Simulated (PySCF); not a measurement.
# [Gd(C6H6)2]3+ at several levels of theory

Computed with PySCF 2.14.0 (density fitting, no spin-orbit coupling) at the geometry relaxed with BP86:

```xyz
25
[Gd(C6H6)2]3+ (singlet in the valence; each metal's 4f electrons, 7 of them, lie in its core potential, out of spins and levels)
Gd    0.1208    0.6617    0.0002
C     1.3427    0.2011    2.5063
C     0.3261    1.1581    2.7849
C    -1.0413    0.8233    2.5763
C    -1.3926   -0.4666    2.0876
C    -0.3760   -1.4239    1.8119
C     0.9925   -1.0883    2.0170
H     2.4019    0.4453    2.7130
H     0.5957    2.1439    3.2085
H    -1.8338    1.5503    2.8364
H    -2.4577   -0.7421    1.9773
H    -0.6524   -2.4462    1.4972
H     1.7796   -1.8471    1.8539
C     1.3520   -0.4960   -2.2571
C     0.3581   -1.4301   -1.8544
C    -1.0188   -1.0654   -1.8934
C    -1.3985    0.2313   -2.3374
C    -0.4033    1.1665   -2.7408
C     0.9715    0.8026   -2.7006
H     2.4171   -0.7937   -2.2745
H     0.6510   -2.4570   -1.5709
H    -1.7960   -1.8086   -1.6387
H    -2.4692    0.4981   -2.4153
H    -0.7019    2.1585   -3.1295
H     1.7417    1.5121   -3.0577
```

```
level                                                 basis    state  HOMO (eV)  gap (eV)  charge on Gd1 (e)  population of f-type functions on Gd1 (polarisation alone where 4f lies in the core)  dipole about the centre of mass (D)  largest force component (eV/Å)
 BP86     Gd lcecp-1-SVP with ECP53, C def2-SVP, H def2-SVP  singlet     -19.81      3.31               1.19                                                                                  0.03                                 0.11                            0.01
 BP86  Gd lcecp-1-TZVP with ECP53, C def2-TZVP, H def2-TZVP  singlet     -19.64      3.32               1.37                                                                                  0.03                                 0.21                            0.33
```

In the lcecp rows the 4f levels are missing from HOMO and gap, and the state counts the valence alone.

Charges are Mulliken's, which hang on the basis. The relaxation used the grid (50, 194), these runs (75, 302) or, all-electron (x2c bases, spin-free X2C Hamiltonian), (99, 590).

Order these levels, in the first row's basis, by the HOMO–LUMO gap they give here, smallest first.
A. TPSS
B. BLYP
C. r2SCAN
D. TPSSh

B (3.17 eV), A (3.47 eV), C (3.65 eV), D (4.18 eV).

And their other results?


```csv
level,state,HOMO (eV),gap (eV),charge on Gd1 (e),population of f-type functions on Gd1 (polarisation alone where 4f lies in the core),dipole about the centre of mass (D),largest force component (eV/Å)
r2SCAN,singlet,-19.94,3.65,1.35,0.03,0.06,0.25
TPSS,singlet,-19.71,3.47,1.25,0.03,0.05,0.22
BLYP,singlet,-19.49,3.17,1.07,0.03,0.11,0.20
TPSSh,singlet,-20.10,4.18,1.31,0.03,0.00,0.31
```

In the first row's basis the gap widens with exact exchange: 3.2 to 3.7 eV for BLYP, BP86, TPSS, r2SCAN (none); 4.2 eV for TPSSh (a fixed share).

No frequency check is given that shows the relaxed geometry to be a minimum, and it was reached by following one of several unstable modes of a saddle point. An lcecp potential fixes the number of 4f electrons, so in runs with it no electron can move into or out of that shell.

Run times: 6 timed runs behind this (inputs of 25 atoms) took 18 to 98 s of wall time each (median 38 s), on 8 threads of Arm Neoverse V1. The hosts were shared, so the times are rough.
